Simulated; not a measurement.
Excited configurations of the neptunium ion Np3+: one electron is placed in a higher orbital outside [Rn] 5f3. The ground configuration is [Rn] 5f4. All-electron calculation, scalar-relativistic Kohn-Sham, PBE, spin-polarised, spherical densities, finite nucleus; open shells are filled with parallel spins first (spin-orbit coupling, left out, can overturn this in heavy ions); Fermi nuclear charge, rms radius 5.7436 fm. Program: a radial shooting solver on a logarithmic mesh with Libxc functionals. Excitation = E - E(ground); binding = E(ion) - E, where the ion is the core of charge +4; n* = 4/sqrt(2 binding) in atomic units, and the quantum defect is n - n*.

| outer orbital | excitation (eV) | binding (eV) | n* | quantum defect | eigenvalue (eV) | <r> (bohr) |
|---|---|---|---|---|---|---|
| 6d | 6.111 | 28.992 | 2.740 | 3.260 | -24.581 | 2.410 |
| 6f | 21.339 | 13.764 | 3.977 | 2.023 | -11.651 | 4.554 |
| 7s | 7.255 | 27.849 | 2.796 | 4.204 | -24.580 | 3.119 |
| 7p | 13.753 | 21.350 | 3.193 | 3.807 | -18.811 | 3.810 |
| 7d | 20.346 | 14.758 | 3.841 | 3.159 | -13.051 | 5.106 |
| 7f | 25.996 | 9.108 | 4.889 | 2.111 | -7.970 | 7.804 |

The Delta-SCF ionisation energy is 35.103 eV (NIST Atomic Spectra Database: 33.8 eV, semi-empirical). Self-interaction in the functional shifts the binding energies and quantum defects, so they are the method's values and not measured ones. Open shells are spherical and high-spin; term and fine-structure splittings are not resolved. Spin-orbit splitting is averaged out at the scalar-relativistic level.

Run times: 8 timed runs behind this needed 0.35 to 0.4 s of wall time each (median 0.35 s), on one thread (processor not recorded).
